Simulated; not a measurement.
Results of a calculation; reference values are marked as such.
All-electron atom: Lv I in [Rn] 5f14 6d10 7s2 7p4 (a chosen configuration; the ground configuration is not known). Level of theory: scalar-relativistic Kohn-Sham, HCTH/407, spin-polarised, spherical densities, point nucleus; open shells are filled with parallel spins first (spin-orbit coupling, left out, can overturn this in heavy ions) (a radial shooting solver on a logarithmic mesh with Libxc functionals).

Normalised radial functions P(r) = r R(r), r in bohr:

```
   r/bohr * 6p down, o 6d up, + 7p up (the largest magnitude, 1.07, reaches the edge; | marks zero, & curves that meet)
 0.002538                             &*
 0.004135                             & *
 0.006683                             o+ *
   0.0108                             o+   *
  0.01759                             |o+   *
  0.02843                             | +o  *
  0.04595                            *+     o
  0.07485                    *     +  |     o
    0.121                           o &
   0.1955                    o        |   +       *
   0.3185                   *      +  |    o
   0.5147                    *      + |          o
   0.8318               o             |       +                  *
    1.355     o                    +  |                   *
     2.19             +    o          |  *
    3.539                +          o *
    5.765                         +   &
    9.316                             &
```

6p down: eigenvalue -95.114 eV, 4 radial nodes at r = 0.0431, 0.122, 0.271, 0.575 bohr, <r> = 1.05 bohr, 90 % of the charge inside 1.48 bohr. 6d up: eigenvalue -26.956 eV, 3 radial nodes at r = 0.113, 0.285, 0.656 bohr, <r> = 1.40 bohr, 90 % of the charge inside 2.06 bohr. 7p up: eigenvalue -5.846 eV, 5 radial nodes at r = 0.0430, 0.122, 0.269, 0.558, 1.25 bohr, <r> = 2.99 bohr, 90 % of the charge inside 4.44 bohr.

Time and hardware: the calculation behind this needed 0.48 s (wall time) on one thread (processor not recorded).
